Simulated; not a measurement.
Species: Al12H12N4Si (charge 0, multiplicity 1).

All values below come from B3LYP-D3(BJ)/def2-SVP. No frequencies were computed at this level.

Input:
```yaml
crystal:
  periodic: [false, false, false]
  atoms:
    - { symbol: Si, position_ang: [0.9653, 1.2789, 0.3642] }
    - { symbol: Al, position_ang: [0.9392, -0.0775, -1.8708] }
    - { symbol: Al, position_ang: [-0.4527, -0.9266, 0.3514] }
    - { symbol: Al, position_ang: [-1.2506, 1.3067, -1.0209] }
    - { symbol: Al, position_ang: [0.9421, -0.0797, 2.5782] }
    - { symbol: Al, position_ang: [-0.4364, 3.5379, 0.3577] }
    - { symbol: Al, position_ang: [3.1832, 1.3024, -1.0171] }
    - { symbol: Al, position_ang: [0.9604, 2.6873, -1.8737] }
    - { symbol: Al, position_ang: [2.3205, -0.9189, 0.3794] }
    - { symbol: Al, position_ang: [-1.2865, 1.302, 1.7475] }
    - { symbol: Al, position_ang: [0.936, 2.6789, 2.5976] }
    - { symbol: Al, position_ang: [2.3281, 3.534, 0.3667] }
    - { symbol: Al, position_ang: [3.1453, 1.3146, 1.7279] }
    - { symbol: N, position_ang: [0.9282, -1.1638, -3.631] }
    - { symbol: H, position_ang: [0.9388, -2.1747, -3.4445] }
    - { symbol: H, position_ang: [0.1225, -0.9365, -4.1872] }
    - { symbol: H, position_ang: [1.7704, -0.9418, -4.1953] }
    - { symbol: N, position_ang: [-1.5353, -2.6878, 0.3659] }
    - { symbol: H, position_ang: [-2.5255, -2.5083, 0.3533] }
    - { symbol: H, position_ang: [-1.3296, -3.2468, -0.4532] }
    - { symbol: H, position_ang: [-1.3343, -3.2449, 1.1776] }
    - { symbol: N, position_ang: [-3.0456, 1.2841, -2.12] }
    - { symbol: H, position_ang: [-3.01, 2.0078, -2.8756] }
    - { symbol: H, position_ang: [-3.2205, 0.398, -2.539] }
    - { symbol: H, position_ang: [-3.8296, 1.5104, -1.51] }
    - { symbol: N, position_ang: [0.9344, -1.1525, 4.3579] }
    - { symbol: H, position_ang: [0.0452, -1.1043, 4.8472] }
    - { symbol: H, position_ang: [1.1269, -2.1426, 4.1848] }
    - { symbol: H, position_ang: [1.6699, -0.8364, 4.9813] }
basis:
  gaussian: { orbitals: def2-svp }
hamiltonian:
  xc: b3lyp
  dispersion: d3bj
relax:
  max_steps: 150
  f_tol: 0.02
scf:
  lower_state_search: light
```

Output:

```
[...]
these checks for a lower state are left out or cut short: starts, cluster_reference, orbital_swaps, neighbouring_geometries, increment
3472 factors; integrals over basis functions are off by at most 5.5e-4 eV
mean field -93175.60038754 eV, -3424.1401575517 hartree, gradient 1.6e-5 eV, S^2 0.000000; 0 other end points of the search recorded, 0 dependent functions left out
reference -93175.60082346 eV, -3424.1401735714 hartree; 105, 105 occupied and 245, 245 virtual orbitals, 3472 factors
relax step  15: F+E_penalty+E_count = -93179.07007861 eV  Δ(F+E_penalty+E_count) = +9.351e-3 eV  max|allowed force component| = 1.692e-1 eV/Å  Δτ_max = 0.0560 Å  (39 SCF iters, rejected (line search))
these checks for a lower state are left out or cut short: starts, cluster_reference, orbital_swaps, neighbouring_geometries, increment
3472 factors; integrals over basis functions are off by at most 5.5e-4 eV
mean field -93175.60828869 eV, -3424.1404479137 hartree, gradient 7.3e-5 eV, S^2 0.000000; 0 other end points of the search recorded, 0 dependent functions left out
reference -93175.60872422 eV, -3424.1404639193 hartree; 105, 105 occupied and 245, 245 virtual orbitals, 3472 factors
relax step  16: F+E_penalty+E_count = -93179.08023680 eV  Δ(F+E_penalty+E_count) = -8.075e-4 eV  max|allowed force component| = 1.512e-2 eV/Å  Δτ_max = 0.0280 Å  (35 SCF iters, accepted)
these checks for a lower state are left out or cut short: starts, cluster_reference, orbital_swaps, neighbouring_geometries, increment
3472 factors; integrals over basis functions are off by at most 5.6e-4 eV
mean field -93175.60918551 eV, -3424.1404808714 hartree, gradient 7.8e-5 eV, S^2 0.000000; 0 other end points of the search recorded, 0 dependent functions left out
reference -93175.60962065 eV, -3424.1404968623 hartree; 105, 105 occupied and 245, 245 virtual orbitals, 3472 factors
relax step  17: F+E_penalty+E_count = -93179.08104958 eV  Δ(F+E_penalty+E_count) = -8.128e-4 eV  max|allowed force component| = 1.063e-1 eV/Å  Δτ_max = 0.0809 Å  (34 SCF iters, accepted)
these checks for a lower state are left out or cut short: starts, cluster_reference, orbital_swaps, neighbouring_geometries, increment
3472 factors; integrals over basis functions are off by at most 5.6e-4 eV
mean field -93175.61002848 eV, -3424.1405118498 hartree, gradient 7.4e-5 eV, S^2 0.000000; 0 other end points of the search recorded, 0 dependent functions left out
reference -93175.61046332 eV, -3424.1405278299 hartree; 105, 105 occupied and 245, 245 virtual orbitals, 3472 factors
relax step  18: F+E_penalty+E_count = -93179.08186817 eV  Δ(F+E_penalty+E_count) = -8.186e-4 eV  max|allowed force component| = 8.041e-2 eV/Å  Δτ_max = 0.0364 Å  (34 SCF iters, accepted)
these checks for a lower state are left out or cut short: starts, cluster_reference, orbital_swaps, neighbouring_geometries, increment
3472 factors; integrals over basis functions are off by at most 5.6e-4 eV
mean field -93175.61089644 eV, -3424.1405437467 hartree, gradient 7.4e-5 eV, S^2 0.000000; 0 other end points of the search recorded, 0 dependent functions left out
reference -93175.61133093 eV, -3424.1405597141 hartree; 105, 105 occupied and 245, 245 virtual orbitals, 3472 factors
relax step  19: F+E_penalty+E_count = -93179.08279579 eV  Δ(F+E_penalty+E_count) = -9.276e-4 eV  max|allowed force component| = 5.015e-2 eV/Å  Δτ_max = 0.0409 Å  (34 SCF iters, accepted)
these checks for a lower state are left out or cut short: starts, cluster_reference, orbital_swaps, neighbouring_geometries, increment
3472 factors; integrals over basis functions are off by at most 5.7e-4 eV
mean field evaluation 128: about -93175.5346 eV, gradient 3.4e0 eV
mean field -93175.61139262 eV, -3424.1405619811 hartree, gradient 7.8e-5 eV, S^2 0.000000; 0 other end points of the search recorded, 0 dependent functions left out
reference -93175.61182651 eV, -3424.1405779261 hartree; 105, 105 occupied and 245, 245 virtual orbitals, 3472 factors
relax step  20: F+E_penalty+E_count = -93179.08352183 eV  Δ(F+E_penalty+E_count) = -7.260e-4 eV  max|allowed force component| = 7.879e-2 eV/Å  Δτ_max = 0.0627 Å  (33 SCF iters, accepted)
these checks for a lower state are left out or cut short: starts, cluster_reference, orbital_swaps, neighbouring_geometries, increment
3472 factors; integrals over basis functions are off by at most 5.7e-4 eV
mean field -93175.61199418 eV, -3424.1405840878 hartree, gradient 8.2e-5 eV, S^2 0.000000; 0 other end points of the search recorded, 0 dependent functions left out
reference -93175.61242762 eV, -3424.1406000165 hartree; 105, 105 occupied and 245, 245 virtual orbitals, 3472 factors
relax step  21: F+E_penalty+E_count = -93179.08411167 eV  Δ(F+E_penalty+E_count) = -5.898e-4 eV  max|allowed force component| = 8.546e-2 eV/Å  Δτ_max = 0.0489 Å  (34 SCF iters, accepted)
these checks for a lower state are left out or cut short: starts, cluster_reference, orbital_swaps, neighbouring_geometries, increment
3472 factors; integrals over basis functions are off by at most 5.7e-4 eV
mean field -93175.61247064 eV, -3424.1406015976 hartree, gradient 8.5e-5 eV, S^2 0.000000; 0 other end points of the search recorded, 0 dependent functions left out
reference -93175.61290375 eV, -3424.1406175140 hartree; 105, 105 occupied and 245, 245 virtual orbitals, 3472 factors
relax step  22: F+E_penalty+E_count = -93179.08475254 eV  Δ(F+E_penalty+E_count) = -6.409e-4 eV  max|allowed force component| = 6.867e-2 eV/Å  Δτ_max = 0.0406 Å  (34 SCF iters, accepted)
these checks for a lower state are left out or cut short: starts, cluster_reference, orbital_swaps, neighbouring_geometries, increment
3472 factors; integrals over basis functions are off by at most 5.7e-4 eV
mean field -93175.61315326 eV, -3424.1406266832 hartree, gradient 8.6e-5 eV, S^2 0.000000; 0 other end points of the search recorded, 0 dependent functions left out
reference -93175.61358602 eV, -3424.1406425871 hartree; 105, 105 occupied and 245, 245 virtual orbitals, 3472 factors
relax step  23: F+E_penalty+E_count = -93179.08542648 eV  Δ(F+E_penalty+E_count) = -6.739e-4 eV  max|allowed force component| = 4.962e-2 eV/Å  Δτ_max = 0.0483 Å  (34 SCF iters, accepted)
these checks for a lower state are left out or cut short: starts, cluster_reference, orbital_swaps, neighbouring_geometries, increment
3472 factors; integrals over basis functions are off by at most 5.8e-4 eV
mean field -93175.61335047 eV, -3424.1406339307 hartree, gradient 8.0e-5 eV, S^2 0.000000; 0 other end points of the search recorded, 0 dependent functions left out
reference -93175.61378284 eV, -3424.1406498200 hartree; 105, 105 occupied and 245, 245 virtual orbitals, 3472 factors
relax step  24: F+E_penalty+E_count = -93179.08587443 eV  Δ(F+E_penalty+E_count) = -4.479e-4 eV  max|allowed force component| = 8.095e-2 eV/Å  Δτ_max = 0.0654 Å  (34 SCF iters, accepted)
these checks for a lower state are left out or cut short: starts, cluster_reference, orbital_swaps, neighbouring_geometries, increment
3472 factors; integrals over basis functions are off by at most 5.8e-4 eV
mean field -93175.61384028 eV, -3424.1406519310 hartree, gradient 7.8e-5 eV, S^2 0.000000; 0 other end points of the search recorded, 0 dependent functions left out
reference -93175.61427252 eV, -3424.1406678152 hartree; 105, 105 occupied and 245, 245 virtual orbitals, 3472 factors
relax step  25: F+E_penalty+E_count = -93179.08633669 eV  Δ(F+E_penalty+E_count) = -4.623e-4 eV  max|allowed force component| = 5.216e-2 eV/Å  Δτ_max = 0.0312 Å  (35 SCF iters, accepted)
these checks for a lower state are left out or cut short: starts, cluster_reference, orbital_swaps, neighbouring_geometries, increment
3472 factors; integrals over basis functions are off by at most 5.8e-4 eV
mean field evaluation 160: about -93175.6141 eV, gradient 1.1e-1 eV
mean field -93175.61409376 eV, -3424.1406612461 hartree, gradient 7.6e-5 eV, S^2 0.000000; 0 other end points of the search recorded, 0 dependent functions left out
reference -93175.61452589 eV, -3424.1406771267 hartree; 105, 105 occupied and 245, 245 virtual orbitals, 3472 factors
relax step  26: F+E_penalty+E_count = -93179.08671018 eV  Δ(F+E_penalty+E_count) = -3.735e-4 eV  max|allowed force component| = 1.116e-2 eV/Å  Δτ_max = 0.0294 Å  (35 SCF iters, accepted)
these checks for a lower state are left out or cut short: starts, cluster_reference, orbital_swaps, neighbouring_geometries, increment
3472 factors; integrals over basis functions are off by at most 5.8e-4 eV
mean field -93175.61417747 eV, -3424.1406643224 hartree, gradient 7.3e-5 eV, S^2 0.000000; 0 other end points of the search recorded, 0 dependent functions left out
reference -93175.61460943 eV, -3424.1406801966 hartree; 105, 105 occupied and 245, 245 virtual orbitals, 3472 factors
relax step  27: F+E_penalty+E_count = -93179.08689454 eV  Δ(F+E_penalty+E_count) = -1.844e-4 eV  max|allowed force component| = 6.149e-2 eV/Å  Δτ_max = 0.0577 Å  (34 SCF iters, accepted)
these checks for a lower state are left out or cut short: starts, cluster_reference, orbital_swaps, neighbouring_geometries, increment
3472 factors; integrals over basis functions are off by at most 5.8e-4 eV
mean field -93175.61443069 eV, -3424.1406736279 hartree, gradient 7.4e-5 eV, S^2 0.000000; 0 other end points of the search recorded, 0 dependent functions left out
reference -93175.61486259 eV, -3424.1406895002 hartree; 105, 105 occupied and 245, 245 virtual orbitals, 3472 factors
relax step  28: F+E_penalty+E_count = -93179.08717930 eV  Δ(F+E_penalty+E_count) = -2.848e-4 eV  max|allowed force component| = 2.238e-2 eV/Å  Δτ_max = 0.0205 Å  (36 SCF iters, accepted)
these checks for a lower state are left out or cut short: starts, cluster_reference, orbital_swaps, neighbouring_geometries, increment
3472 factors; integrals over basis functions are off by at most 5.8e-4 eV
mean field -93175.61450918 eV, -3424.1406765126 hartree, gradient 7.4e-5 eV, S^2 0.000000; 0 other end points of the search recorded, 0 dependent functions left out
reference -93175.61494109 eV, -3424.1406923848 hartree; 105, 105 occupied and 245, 245 virtual orbitals, 3472 factors
relax step  29: F+E_penalty+E_count = -93179.08731715 eV  Δ(F+E_penalty+E_count) = -1.379e-4 eV  max|allowed force component| = 1.682e-2 eV/Å  Δτ_max = 0.0288 Å  (35 SCF iters, accepted)
3472 factors; integrals over basis functions are off by at most 5.8e-4 eV
mean field evaluation 192: about -93175.6145 eV, gradient 6.1e-2 eV
mean field -93175.61450918 eV, -3424.1406765126 hartree, gradient 7.4e-5 eV, S^2 0.000000; 1 other end points of the search recorded, 0 dependent functions left out
reference -93175.61494109 eV, -3424.1406923848 hartree; 105, 105 occupied and 245, 245 virtual orbitals, 3472 factors
Total energy: -93179.08774906 eV, -3424.2683157237 hartree
Atom 0 at     0.994337     1.346449     0.393978 Å, force     0.000005     0.000059    -0.000352 eV/Å
Atom 1 at     0.826205    -0.191043    -1.853959 Å, force    -0.000410     0.000021    -0.000707 eV/Å
Atom 2 at    -0.513460    -1.003503     0.311816 Å, force    -0.000686     0.000144     0.000070 eV/Å
Atom 3 at    -1.305384     1.149792    -1.060635 Å, force     0.000083     0.000060    -0.000330 eV/Å
Atom 4 at     0.822105    -0.182566     2.513022 Å, force     0.000054    -0.000248     0.000111 eV/Å
Atom 5 at    -0.514931     3.403811     0.278387 Å, force     0.000308    -0.000262    -0.000465 eV/Å
Atom 6 at     3.083277     1.140721    -1.061757 Å, force     0.000080     0.000305     0.000194 eV/Å
Atom 7 at     0.858242     2.590772    -2.074628 Å, force    -0.000071     0.000034     0.000460 eV/Å
Atom 8 at     2.172155    -1.049993     0.336847 Å, force     0.000064     0.000021     0.000280 eV/Å
Atom 9 at    -1.356246     1.168155     1.649042 Å, force    -0.000119    -0.000104    -0.000437 eV/Å
Atom 10 at     0.826351     2.619141     2.724407 Å, force     0.000438    -0.000609     0.000220 eV/Å
Atom 11 at     2.369985     3.574699     0.327309 Å, force     0.000242    -0.000115    -0.000109 eV/Å
Atom 12 at     3.220648     1.115828     1.831776 Å, force     0.000311     0.000256     0.000331 eV/Å
Atom 13 at     1.162022    -1.185180    -3.703121 Å, force     0.003290    -0.005251    -0.012809 eV/Å
Atom 14 at     1.948886    -1.830720    -3.583031 Å, force    -0.013994     0.012569    -0.004708 eV/Å
Atom 15 at     0.380474    -1.699415    -4.121002 Å, force     0.016824     0.007960     0.006748 eV/Å
Atom 16 at     1.458889    -0.459620    -4.363987 Å, force    -0.006353    -0.015050     0.011320 eV/Å
Atom 17 at    -1.623419    -2.816406     0.394898 Å, force     0.000075    -0.000148     0.000070 eV/Å
Atom 18 at    -2.334413    -2.752477     1.129221 Å, force     0.000130    -0.000031    -0.000073 eV/Å
Atom 19 at    -2.095804    -3.040708    -0.485325 Å, force     0.000018     0.000238     0.000164 eV/Å
Atom 20 at    -0.998238    -3.593812     0.626425 Å, force    -0.000256    -0.000069    -0.000056 eV/Å
Atom 21 at    -3.117556     1.509990    -2.112137 Å, force    -0.000133    -0.000060     0.000109 eV/Å
Atom 22 at    -2.911152     2.237669    -2.803625 Å, force     0.000171     0.000026    -0.000003 eV/Å
Atom 23 at    -3.560275     0.723096    -2.595602 Å, force    -0.000028     0.000035    -0.000126 eV/Å
Atom 24 at    -3.791293     1.902243    -1.447479 Å, force     0.000046    -0.000035    -0.000047 eV/Å
Atom 25 at     0.963828    -1.078776     4.432207 Å, force    -0.000020     0.000109     0.000045 eV/Å
Atom 26 at     0.096430    -0.990452     4.969868 Å, force     0.000035     0.000019     0.000082 eV/Å
Atom 27 at     1.248602    -2.062611     4.425652 Å, force    -0.000109     0.000183    -0.000136 eV/Å
Atom 28 at     1.689534    -0.545181     4.921731 Å, force     0.000005    -0.000055     0.000156 eV/Å
Dipole moment:    -2.319079    -3.185776    -0.839671 e Å
```

Cost: roughly 30 core-minutes.
